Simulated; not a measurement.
The numbers below are computed, except where a source is named.
Species: No2+. Configuration: [Rn] 5f13.75 7s0.25 (fractional occupations, a model configuration).

Code: a radial shooting solver on a logarithmic mesh with Libxc functionals. Model: Dirac Kohn-Sham, Wu-Cohen GGA, spin-unpolarised, spherical densities, finite nucleus; open shells are shared between the two j in proportion to 2j + 1; Fermi nuclear charge, rms radius 5.9 fm (estimated from 0.836 A^(1/3) + 0.57 fm).

Energy parts (hartree):
total: -36756.8342
kinetic: 48003.3714
electron-nucleus: -97634.0584
Hartree: 13454.5945
exchange-correlation: -580.7417

Orbitals (lengths in bohr, moments of r in powers of bohr; <r^-3> diverges for s and p1/2):
| orbital | occ. | eigenvalue (hartree) | <r^-3> | small-component weight |
|---|---|---|---|---|
| 1s1/2 | 2 | -5493.042 | - | 1.63e-01 |
| 2s1/2 | 2 | -1069.030 | - | 3.92e-02 |
| 2p1/2 | 2 | -1036.599 | - | 3.96e-02 |
| 2p3/2 | 4 | -798.2305 | 51770 | 3.18e-02 |
| 3s1/2 | 2 | -278.7185 | - | 1.37e-02 |
| 3p1/2 | 2 | -263.4107 | - | 1.37e-02 |
| 3p3/2 | 4 | -207.0281 | 13450 | 1.14e-02 |
| 3d3/2 | 4 | -182.9188 | 2419 | 1.13e-02 |
| 3d5/2 | 6 | -172.2593 | 1739 | 1.07e-02 |
| 4s1/2 | 2 | -75.39346 | - | 5.16e-03 |
| 4p1/2 | 2 | -68.18135 | - | 5.07e-03 |
| 4p3/2 | 4 | -52.73946 | 3756 | 4.18e-03 |
| 4d3/2 | 4 | -41.36649 | 648.4 | 3.96e-03 |
| 4d5/2 | 6 | -38.65821 | 451.6 | 3.76e-03 |
| 4f5/2 | 6 | -23.66922 | 118.3 | 3.42e-03 |
| 4f7/2 | 8 | -22.90800 | 109.0 | 3.34e-03 |
| 5s1/2 | 2 | -17.86429 | - | 1.82e-03 |
| 5p1/2 | 2 | -14.83598 | - | 1.72e-03 |
| 5p3/2 | 4 | -10.76424 | 982.7 | 1.37e-03 |
| 5d3/2 | 4 | -6.33518 | 146.4 | 1.15e-03 |
| 5d5/2 | 6 | -5.73784 | 99.67 | 1.07e-03 |
| 6s1/2 | 2 | -2.93645 | - | 4.37e-04 |
| 6p1/2 | 2 | -2.02729 | - | 3.50e-04 |
| 6p3/2 | 4 | -1.40910 | 135.8 | 2.34e-04 |
| 5f5/2 | 5.89286 | -0.86843 | 14.32 | 5.90e-04 |
| 5f7/2 | 7.85714 | -0.78125 | 12.67 | 5.56e-04 |
| 7s1/2 | 0.25 | -0.60510 | - | 6.32e-05 |

The highest occupied level is 7s1/2 at -16.466 eV. The electron density at the nucleus is 1.448e+07 e/bohr^3. Summed over all electrons, <r^2> = 53.06 bohr^2, which gives a Langevin (diamagnetic) susceptibility term of -42 x 10^-6 cm^3/mol. The density falls to 0.001 e/bohr^3 at r = 3.62 bohr.

Time and hardware: the calculation behind this needed 0.22 s of wall time on one thread (processor not recorded).
